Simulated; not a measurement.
Bk+, configuration [Rn] 5f9 7s1 (the NIST ground configuration). All-electron calculation, scalar-relativistic Kohn-Sham, r2SCAN, spin-unpolarised, spherical densities, finite nucleus; meta-GGA in the generalised Kohn-Sham scheme; Fermi nuclear charge, rms radius 5.82 fm (estimated from 0.836 A^(1/3) + 0.57 fm). Program: a radial shooting solver on a logarithmic mesh with Libxc functionals.

Normalised radial functions P(r) = r R(r), r in bohr:

r	6p	5f
0.002163	0.0089	0.0000
0.002538	0.0114	0.0000
0.002979	0.0145	0.0000
0.003496	0.0186	0.0000
0.004102	0.0236	0.0000
0.004814	0.0298	0.0000
0.005649	0.0376	0.0000
0.006629	0.0470	0.0000
0.007779	0.0584	0.0001
0.009129	0.0718	0.0001
0.01063	0.0863	0.0002
0.01247	0.1033	0.0004
0.01464	0.1214	0.0007
0.01718	0.1393	0.0012
0.02016	0.1551	0.0021
0.02365	0.1662	0.0037
0.02776	0.1689	0.0062
0.03257	0.1593	0.0104
0.03822	0.1332	0.0172
0.04486	0.0881	0.0279
0.05264	0.0239	0.0443
0.06177	-0.0543	0.0685
0.07249	-0.1354	0.1032
0.08439	-0.1991	0.1476
0.09904	-0.2313	0.2074
0.1162	-0.2086	0.2790
0.1364	-0.1218	0.3570
0.16	0.0178	0.4306
0.1878	0.1748	0.4840
0.2204	0.2940	0.4978
0.2587	0.3192	0.4525
0.3035	0.2192	0.3350
0.3562	0.0107	0.1451
0.418	-0.2383	-0.1015
0.4905	-0.4293	-0.3741
0.5756	-0.4722	-0.6307
0.6701	-0.3399	-0.8218
0.7864	-0.0479	-0.9403
0.9229	0.3138	-0.9675
1.083	0.6405	-0.9164
1.271	0.8509	-0.8108
1.491	0.9121	-0.6771
1.75	0.8392	-0.5370
2.054	0.6786	-0.4061
2.41	0.4863	-0.2934
2.828	0.3086	-0.2026
3.319	0.1723	-0.1332
3.895	0.0839	-0.0826
4.535	0.0371	-0.0492
5.321	0.0138	-0.0265
6.245	0.0044	-0.0129
7.328	0.0012	-0.0056
8.6	0.0002	-0.0021
10.09	0.0000	-0.0006
11.84	0.0000	-0.0002

6p: eigenvalue -31.149 eV, 4 radial nodes at r = 0.0554, 0.157, 0.359, 0.804 bohr, <r> = 1.68 bohr, 90 % of the charge inside 2.43 bohr. 5f: eigenvalue -10.041 eV, 1 radial node at r = 0.393 bohr, <r> = 1.23 bohr, 90 % of the charge inside 2.01 bohr.

Time and hardware: the run behind this took 0.24 s on one thread (processor not recorded).
